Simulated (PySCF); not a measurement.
## How methods differ on the ionisation energy of Bh(99+)

Bh(99+) [He] 2s2 2p4 [2p1/2^2 2p3/2^2, M_J = 2] → Bh(100+) [He] 2s2 2p3 [2p1/2^2 2p3/2^1, M_J = 3/2], as a difference of total energies. Calculation: PySCF 2.14, in an uncontracted even-tempered set (16 s from 110 bohr⁻², ratio 2.4; 14 p from 150 bohr⁻², ratio 2.4; 5 d from 480 bohr⁻², ratio 2.6; 4 f from 720 bohr⁻², ratio 2.6); the two-component X2C-1e Hamiltonian. Correlated levels: nothing frozen; the 26 highest virtual spinors dropped. "Screened" scales the spin-orbit matrix elements by Boettger's factors to mimic the two-electron term; Breit and QED terms are absent.

```json
{"method": "GHF (spin-free)", "ionisation energy (eV)": "38306.7"}
{"method": "GMP2 (spin-free)", "ionisation energy (eV)": "38308.8"}
{"method": "GHF (screened spin-orbit)", "ionisation energy (eV)": "36321.7"}
{"method": "GMP2 (screened spin-orbit)", "ionisation energy (eV)": "36322.8"}
```

For this ion Breit and QED terms and the two-electron picture change, all absent here, outweigh the correlation shift from GHF to GMP2.

The spin-free rows relax to the high-spin LS determinant and lack the spin-orbit shift.

The labels give the starting determinants; with spin-orbit coupling the two ends relaxed to ⟨J²⟩ = 6.00, ⟨L²⟩ = 3.43, ⟨S²⟩ = 1.44 and ⟨J²⟩ = 3.75, ⟨L²⟩ = 2.70, ⟨S²⟩ = 1.48.

For comparison: 36300 ± 500 eV (theoretical estimate listed by NIST; NIST Atomic Spectra Database, ionization energies).
